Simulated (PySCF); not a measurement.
Input of an EPR job (settings, then geometry in Å):

```
{"job": {"kind": "epr", "basis": "pcH-1"}, "charge": 0, "multiplicity": 2}
As     2.381966     1.637881     0.449527
Ge     1.800271    -0.581311    -0.098474
C     -0.167561    -0.936777    -0.019810
C     -0.989742     0.006249    -0.907538
C     -1.331170     0.833377     0.335573
C     -0.839873    -0.320975     1.214187
H      2.018235     2.093026    -0.943385
H      2.443044    -1.594620     0.835066
H      2.255642    -1.051975    -1.472802
H     -0.359133    -1.999591    -0.170621
H     -1.863589    -0.477219    -1.344576
H     -0.450956     0.528375    -1.701416
H     -0.696121     1.719418     0.429012
H     -2.371897     1.129582     0.453992
H     -1.654630    -0.930429     1.604680
H     -0.182086    -0.046067     2.043271
```

Method: UKS B3LYP, def2-TZVP with uncontracted s and p shells and three added tight s functions on As Ge, pcH-1 on C H, non-relativistic, mean-field spin-orbit, GIAO in PySCF. One conformer (not necessarily the lowest) at the GFN2-xTB geometry, without solvent, vibrations or thermal averaging. Scalar relativity, which matters for contact couplings of copper and heavier atoms, is left out. Couplings are sensitive to structure, and on GFN2-xTB geometries they can be far from those on DFT ones, by a factor of two or more for some ions and for spin on atoms past the first row. Principal g shifts over 0.08 occur, large for a second-order treatment of spin–orbit coupling, so g is rough.

Output of the driver script. The program numbers atoms from 0.

```
UKS, coarse grid
  cycle   1  E = -4471.27835414  |g| = 1.89e+00
  cycle   2  E = -4471.20082959  |g| = 1.09e+00
  cycle   3  E = -4471.32532491  |g| = 5.56e-01
  cycle   4  E = -4471.40242150  |g| = 1.01e-01
  cycle   5  E = -4471.40700298  |g| = 2.48e-02
  cycle   6  E = -4471.40725896  |g| = 7.57e-03
  cycle   7  E = -4471.40727168  |g| = 1.40e-03
  cycle   8  E = -4471.40727109  |g| = 5.63e-04
UKS, final grid
  cycle   1  E = -4471.40723721  |g| = 4.26e-04
  cycle   2  E = -4471.40723719  |g| = 5.37e-04
  cycle   3  E = -4471.40723727  |g| = 3.34e-05
  cycle   4  E = -4471.40723727  |g| = 2.29e-05
E = -4471.40723727 Eh   <S^2> = 0.7533 (exact 0.7500)
g shifts (ppm)      1          2          3
  rmc          -177       -177       -177
  gc            -24         45         44
  oz_so         104      39940     102074
  total         -97      39808     101941
hyperfine (MHz)  atom isotope    a_iso     a_fc   dipolar eigenvalues
    0  75As     -11.35       3.76   -271.38   -260.26    531.64
    1  73Ge      14.37      14.63     -0.74     -0.10      0.84
    2   13C      22.05      21.94     -4.08     -3.77      7.85
    3   13C      -2.08      -2.09     -0.46     -0.31      0.77
    4   13C       9.19       9.20     -1.53     -1.34      2.87
    5   13C      -1.32      -1.32     -0.60     -0.02      0.61
    6    1H     -34.32     -35.24    -13.76      3.85      9.90
    7    1H       4.85       4.80     -1.82     -1.38      3.19
    8    1H      26.41      26.40     -1.77     -1.31      3.08
    9    1H       2.53       2.55     -2.29     -0.83      3.11
   10    1H       5.32       5.33     -0.82     -0.61      1.42
   11    1H       3.60       3.58     -1.48     -1.32      2.80
   12    1H       2.83       2.90     -4.91     -2.53      7.44
   13    1H       4.93       4.95     -1.31     -0.69      2.00
   14    1H       2.32       2.33     -0.95     -0.62      1.56
   15    1H       1.02       1.03     -2.26     -1.93      4.19
```

|g| in the SCF lines is the orbital gradient. In the g block, columns 1 to 3 are the principal axes in rising order; rmc is the relativistic mass correction, gc the gauge correction and oz_so the orbital-Zeeman/spin–orbit term. a_fc is the Fermi-contact part of a_iso, the rest being spin–orbit.

(1) What does the output say about convergence, stability and spin contamination?

(2) What are the principal g values and g_iso?

(3) Which couplings shape the isotropic spectrum at natural abundance (0.05 mT or more)? Keep the log's numbering.

(4) How large is the spin–orbit part of a_iso for atom 0 (75As)?

Results:

(1) The SCF converged after 12 cycles in all, 8 of them on the coarse grid; no stability test was run. The unrestricted determinant has ⟨S²⟩ = 0.7533 (exact 0.7500), so spin contamination is small.

(2) Adding the total shifts to 2.002319 gives 2.00222, 2.04213, 2.10426; their mean shift is 47217 ppm, so g_iso = 2.04954.

(3) atom 6 (1H, I = 1/2): -34.3 MHz = 1.20 mT in magnitude, a 1:1 doublet; atoms 7, 8 (1H, I = 1/2): mean 15.6 MHz = 0.54 mT in magnitude, a 1:2:1 triplet; atom 0 (75As, I = 3/2): -11.4 MHz = 0.40 mT in magnitude, a 1:1:1:1 quartet; atom 13 (1H, I = 1/2): 4.9 MHz = 0.17 mT in magnitude, a 1:1 doublet; atoms 10, 14 (1H, I = 1/2): mean 3.8 MHz = 0.13 mT in magnitude, a 1:2:1 triplet; atom 12 (1H, I = 1/2): 2.8 MHz = 0.10 mT in magnitude, a 1:1 doublet; atom 9 (1H, I = 1/2): 2.5 MHz = 0.09 mT in magnitude, a 1:1 doublet; and 1 smaller. Together 1728 lines to first order. Means are taken over nuclei equivalent by connectivity, which assumes that they swap fast. The 1H value of +15.6 MHz is a mean of couplings from 4.8 to 26.4 MHz in this one geometry, not an average over conformers.

(4) a_iso − a_fc = -11.35 − (3.76) = -15.11 MHz.

The species is `[AsH][GeH2][CH]1CCC1` [radical]. The run used 369 basis functions and 11 iterations of the response equations.

Conformer computed: `[AsH:1][GeH2:2][CH:3]1[CH2:4][CH2:5][CH2:6]1`: As1–Ge2–C3–C4 56°, H–As1–Ge2–C3 -81°.
Labels such as C1 count atoms from 1, the log's own numbers from 0.

The PySCF run behind this (16 atoms in its input) took 8.4 min on one thread of Arm Neoverse V2, with a peak memory of 1.5 GiB. The host was shared with other jobs.
